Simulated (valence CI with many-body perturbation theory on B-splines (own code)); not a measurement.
## E1 line list for Th LXXVIII

Method: valence CI with perturbative core correlation (CI+MBPT): three valence electrons over a frozen Dirac-Fock core [Ne], a basis of 11 s, 11 p, 10 d, 8 f, 5 g, 2 h functions for each j, with the one-electron correlation potential Σ1, the two-electron term Σ2, the three-electron term Σ3, Breit, model QED; selected CI, second order for the rest, scaled by the run's own slope (own B-spline code, finite nucleus).

No measured spectrum was set against this ion. As an estimate, large intervals hold to a few tenths of a per cent, small ones and those within an open d or f shell to about a per cent.

Lines 51 to 100 of 579 in falling wavelength, among levels below 5364.3 eV, chosen from the strongest by gf and those to the six lowest levels. Wavelengths and rates use the calculated energies. Electric multipoles are in the length gauge, E1 and E2 with the static RPA response of the core. Weak lines are less certain than strong ones. Lines between different terms over intervals too small for the method are left out, as are lines whose strength nearly cancels. The highest levels of a list are the least certain.

Levels are named by their leading jj configuration (3d3/2^4 stands for four electrons in 3d with j = 3/2), which in mixed levels can hold well under half, so a name can repeat and another be missing. Letters in brackets count levels of one name in rising energy.

```tsv
λ vac (nm)	Upper	Lower	A (s⁻¹)	S (a.u.) with core polarisation	S without
3.608	(3s 3p1/2 3d3/2) J=3/2 [b]	(3s 3p1/2 3p3/2) J=3/2 [a]	1.05e+09	9.71e-05	9.74e-05
2.911	(3p3/2 3d5/2^2) J=5/2 [a]	(3p3/2^2 3d5/2) J=3/2	1.78e+11	1.30e-02	1.31e-02
2.806	(3s 3p3/2 3d5/2) J=3/2 [a]	(3s 3p3/2^2) J=3/2	2.32e+11	1.01e-02	1.02e-02
2.785	(3p1/2 3d5/2^2) J=9/2	(3s 3d3/2 3d5/2) J=7/2 [a]	1.50e+11	1.59e-02	1.61e-02
2.785	(3d5/2^3) J=3/2	(3p3/2 3d5/2^2) J=3/2 [b]	4.33e+11	1.85e-02	1.87e-02
2.781	(3d5/2^3) J=9/2	(3p3/2 3d5/2^2) J=7/2 [b]	9.42e+11	1.00e-01	1.01e-01
2.778	(3s 3d5/2^2) J=5/2	(3s 3p3/2 3d5/2) J=3/2 [b]	1.84e+11	1.17e-02	1.18e-02
2.759	(3s 3p1/2 3d5/2) J=5/2 [a]	(3s 3p1/2 3p3/2) J=3/2 [b]	2.13e+09	1.33e-04	1.34e-04
2.753	(3d3/2 3d5/2^2) J=7/2 [a]	(3p3/2 3d3/2 3d5/2) J=5/2 [c]	3.63e+11	2.99e-02	3.02e-02
2.747	(3s 3d5/2^2) J=9/2	(3s 3p3/2 3d5/2) J=7/2 [b]	2.06e+11	2.10e-02	2.13e-02
2.735	(3d3/2 3d5/2^2) J=5/2 [a]	(3p3/2 3d3/2 3d5/2) J=3/2 [c]	1.36e+11	8.22e-03	8.30e-03
2.728	(3s 3d5/2^2) J=7/2	(3s 3p3/2 3d5/2) J=5/2 [b]	9.07e+11	7.27e-02	7.35e-02
2.708	(3d3/2 3d5/2^2) J=9/2	(3p3/2 3d3/2 3d5/2) J=7/2 [c]	7.65e+11	7.50e-02	7.57e-02
2.703	(3d3/2 3d5/2^2) J=7/2 [b]	(3p3/2 3d3/2 3d5/2) J=5/2 [d]	4.03e+11	3.14e-02	3.18e-02
2.699	(3d5/2^3) J=5/2	(3p3/2 3d5/2^2) J=3/2 [b]	7.33e+11	4.27e-02	4.31e-02
2.685	(3d3/2 3d5/2^2) J=11/2	(3p3/2 3d3/2 3d5/2) J=9/2 [b]	9.76e+11	1.12e-01	1.13e-01
2.684	(3s 3d5/2^2) J=3/2	(3s 3p3/2 3d5/2) J=5/2 [b]	2.20e+11	8.38e-03	8.47e-03
2.683	(3p3/2 3d5/2^2) J=11/2	(3p3/2^2 3d5/2) J=9/2	4.08e+11	4.67e-02	4.72e-02
2.682	(3s 3d3/2 3d5/2) J=3/2 [b]	(3s 3p3/2 3d3/2) J=1/2 [c]	2.34e+11	8.91e-03	9.00e-03
2.679	(3s 3d3/2 3d5/2) J=7/2 [b]	(3s 3p3/2 3d3/2) J=5/2 [b]	5.83e+11	4.43e-02	4.47e-02
2.678	(3s 3d3/2 3d5/2) J=5/2 [b]	(3s 3p3/2 3d3/2) J=5/2 [b]	2.01e+11	1.14e-02	1.16e-02
2.678	(3d5/2^3) J=3/2	(3p3/2 3d5/2^2) J=3/2 [a]	3.43e+11	1.30e-02	1.31e-02
2.677	(3d5/2^3) J=3/2	(3p3/2 3d5/2^2) J=5/2 [b]	2.32e+11	8.77e-03	8.86e-03
2.671	(3s 3d5/2^2) J=3/2	(3s 3p3/2 3d5/2) J=3/2 [b]	3.65e+11	1.37e-02	1.39e-02
2.670	(3p1/2 3d3/2 3d5/2) J=7/2 [a]	(3p1/2 3p3/2 3d3/2) J=7/2	1.19e+11	8.94e-03	9.03e-03
2.669	(3p1/2 3d5/2^2) J=7/2	(3p1/2 3p3/2 3d5/2) J=5/2 [b]	8.50e+11	6.38e-02	6.45e-02
2.665	(3p1/2 3d5/2^2) J=5/2	(3p1/2 3p3/2 3d5/2) J=3/2 [b]	2.46e+11	1.38e-02	1.39e-02
2.664	(3d3/2 3d5/2^2) J=5/2 [a]	(3p3/2 3d3/2 3d5/2) J=3/2 [b]	6.85e+11	3.84e-02	3.88e-02
2.659	(3p3/2 3d5/2^2) J=7/2 [b]	(3p3/2^2 3d5/2) J=5/2 [b]	1.46e+12	1.08e-01	1.09e-01
2.652	(3p1/2 3d5/2^2) J=3/2	(3p1/2 3p3/2 3d5/2) J=1/2	2.52e+11	9.28e-03	9.37e-03
2.652	(3d3/2 3d5/2^2) J=5/2 [b]	(3p3/2 3d3/2 3d5/2) J=3/2 [c]	3.89e+11	2.15e-02	2.17e-02
2.651	(3p3/2 3d3/2 3d5/2) J=7/2 [b]	(3p3/2^2 3d3/2) J=7/2	3.58e+11	2.63e-02	2.66e-02
2.638	(3d3/2^2 3d5/2) J=5/2 [a]	(3p3/2 3d3/2^2) J=5/2	2.28e+11	1.24e-02	1.25e-02
2.637	(3s 3p1/2 3d5/2) J=3/2	(3s 3p1/2 3p3/2) J=1/2	5.44e+11	1.97e-02	1.99e-02
2.636	(3d3/2 3d5/2^2) J=5/2 [a]	(3p3/2 3d3/2 3d5/2) J=5/2 [c]	1.95e+11	1.06e-02	1.07e-02
2.634	(3p1/2 3p3/2 3d5/2) J=3/2 [a]	(3p1/2 3p3/2^2) J=3/2	3.41e+11	1.23e-02	1.24e-02
2.627	(3s 3p1/2 3d5/2) J=5/2 [a]	(3s 3p1/2 3p3/2) J=5/2	2.22e+10	1.19e-03	1.20e-03
2.623	(3p3/2 3d3/2 3d5/2) J=3/2 [a]	(3p3/2^2 3d3/2) J=3/2 [a]	2.55e+11	9.08e-03	9.17e-03
2.621	(3d3/2 3d5/2^2) J=9/2	(3p3/2 3d3/2 3d5/2) J=7/2 [b]	8.80e+10	7.82e-03	7.90e-03
2.621	(3p3/2 3d3/2 3d5/2) J=5/2 [b]	(3p3/2^2 3d3/2) J=3/2 [a]	4.26e+11	2.27e-02	2.29e-02
2.618	(3s 3d3/2 3d5/2) J=1/2	(3s 3p3/2 3d3/2) J=1/2 [c]	6.23e+11	1.10e-02	1.11e-02
2.615	(3d3/2 3d5/2^2) J=7/2 [a]	(3p3/2 3d3/2 3d5/2) J=5/2 [b]	2.68e+11	1.89e-02	1.91e-02
2.608	(3p3/2 3d5/2^2) J=5/2 [b]	(3p3/2^2 3d5/2) J=3/2	4.70e+11	2.47e-02	2.49e-02
2.608	(3p3/2 3d3/2 3d5/2) J=3/2 [c]	(3p3/2^2 3d3/2) J=3/2 [b]	4.91e+11	1.72e-02	1.74e-02
2.601	(3s 3d3/2 3d5/2) J=5/2 [b]	(3s 3p3/2 3d3/2) J=3/2 [b]	3.87e+11	2.02e-02	2.04e-02
2.600	(3p1/2 3d5/2^2) J=9/2	(3p1/2 3p3/2 3d5/2) J=7/2 [b]	5.64e+11	4.89e-02	4.94e-02
2.597	(3d5/2^3) J=5/2	(3p3/2 3d5/2^2) J=5/2 [b]	8.81e+11	4.57e-02	4.62e-02
2.597	(3d3/2 3d5/2^2) J=7/2 [b]	(3p3/2 3d3/2 3d5/2) J=9/2 [b]	1.84e+11	1.27e-02	1.28e-02
2.597	(3d3/2^2 3d5/2) J=3/2	(3p3/2 3d3/2^2) J=1/2	2.36e+11	8.17e-03	8.25e-03
2.595	(3p3/2 3d5/2^2) J=5/2 [a]	(3p3/2^2 3d5/2) J=7/2	2.96e+11	1.53e-02	1.55e-02
```

A run of the calculation behind this needed 54 s of wall time on one thread of Arm Neoverse V2. The host was shared with other jobs.
